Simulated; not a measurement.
Excited configurations of No2+: one electron is placed in a higher orbital outside [Rn] 5f13. The ground configuration is [Rn] 5f14. Calculated with a radial shooting solver on a logarithmic mesh with Libxc functionals: Dirac Kohn-Sham, BLYP, spin-unpolarised, spherical densities, finite nucleus; open shells fill j = l - 1/2 first; Fermi nuclear charge, rms radius 5.9 fm (estimated from 0.836 A^(1/3) + 0.57 fm). Excitation = E - E(ground); binding = E(ion) - E, where the ion is the core of charge +3; n* = 3/sqrt(2 binding) in atomic units, and the quantum defect is n - n*.

outer orbital  excitation (eV)  binding (eV)  quantum defect  eigenvalue (eV)  <r> (bohr)
6d3/2                    7.472        19.638           3.503          -15.051       2.440
6f5/2                   19.260         7.850           2.050           -6.097       5.688
7s1/2                    5.371        21.739           4.627          -18.101       3.034
7p1/2                   10.284        16.826           4.302          -13.783       3.557
7d3/2                   17.733         9.377           3.386           -7.748       5.763
7f5/2                   21.779         5.331           2.207           -4.344       9.734

The Delta-SCF ionisation energy is 27.110 eV (NIST Atomic Spectra Database: 25.8 eV, semi-empirical). Self-interaction in the functional shifts the binding energies and quantum defects, so they are the method's values and not measured ones. Spin polarisation and multiplet splitting are left out, so open shells lie too high by an amount that depends on their filling.

Beside tabulated values, note that spin-unpolarised runs miss the spin-polarisation part of the exchange energy of open shells.

Timing: 8 timed runs behind this needed 0.25 to 0.43 s of wall time each (median 0.28 s), on one thread (processor not recorded).
